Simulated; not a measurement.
Reactions of `OC([SiH3])=CCl`.

Computed with an electronic-structure code on PBE0-D4/def2-TZVP structures; ΔE is electronic, products minus reactants. CCSD(T)/CBS adds triple-zeta CCSD(T) − MP2 to the extrapolated MP2 energy (def2 sets, frozen cores). Double bonds are as drawn, so ΔE can hold a change between cis and trans. Functionals use def2-TZVPP. For Ge outer-core shells are correlated without core-valence functions, which leaves a few kJ/mol of doubt a bond. Scalar relativity is left out up to krypton. Each species was taken in one conformer, which may not be the lowest.

```json
{"reaction": "`O/C([SiH3])=C\\Cl` + `CCBO` → `CCBO[SiH3]` + `O/C=C\\Cl`", "ωB97X-V (kJ/mol)": "-85", "PBE0-D4 (kJ/mol)": "-77", "CCSD/CBS(def2) (kJ/mol)": "-89"}
{"reaction": "`O/C([SiH3])=C\\Cl` + `[OH][GeH2][CH2]Cl` → `O[SiH2]/C(O)=C\\Cl` + `Cl[CH2][GeH3]`", "ωB97X-V (kJ/mol)": "-49", "PBE0-D4 (kJ/mol)": "-49", "CCSD/CBS(def2) (kJ/mol)": "-51"}
{"reaction": "`O/C([SiH3])=C\\Cl` + `CC(O)F` → `CC(F)[SiH3]` + `OC(O)=CCl`", "ωB97X-V (kJ/mol)": "34", "PBE0-D4 (kJ/mol)": "34", "CCSD/CBS(def2) (kJ/mol)": "41"}
{"reaction": "`O/C([SiH3])=C\\Cl` → `C[Si]1(Cl)CO1`", "ωB97X-V (kJ/mol)": "-228", "PBE0-D4 (kJ/mol)": "-224", "CCSD/CBS(def2) (kJ/mol)": "-229"}
{"reaction": "`O/C([SiH3])=C\\Cl` + `C[SiH2]C(O)O` → `OC(O)[SiH2][SiH3]` + `C/C(O)=C/Cl`", "ωB97X-V (kJ/mol)": "13", "PBE0-D4 (kJ/mol)": "6", "CCSD/CBS(def2) (kJ/mol)": "18"}
{"reaction": "`O/C([SiH3])=C\\Cl` + `C[Si](C)(Cl)Cl` → `C[Si]([SiH3])(Cl)Cl` + `C/C(O)=C/Cl`", "ωB97X-V (kJ/mol)": "27", "PBE0-D4 (kJ/mol)": "20", "CCSD/CBS(def2) (kJ/mol)": "31"}
```

(1) Give the CCSD(T)/CBS values in the same order. (Estimate.)

Largest T1 diagnostic: 0.013, for `OC(O)[SiH2][SiH3]`.

## Answers

(1) Computed: -85, -49, 42, -226, 18, 32 kJ/mol.

Wall times of runs on species here (7 to 14 atoms): PBE0-D4/def2-TZVPP single point (16 runs), 1.5 to 10 s each; wB97X-V/def2-TZVPP single point (16 runs), 3 to 18 s each; PBE0-D4/def2-TZVP relaxation (16 runs), 13 to 74 s each; CCSD(T)/def2-TZVPP single point (16 runs), 36 s to 7.9 min each; PBE0-D4/def2-TZVP vibrational analysis (11 runs), 75 s to 4 min each. They ran on 2 to 4 threads of various AMD EPYC, Arm Neoverse and Intel Xeon processors (where recorded). Some hosts were shared with other jobs. The program was a development build.
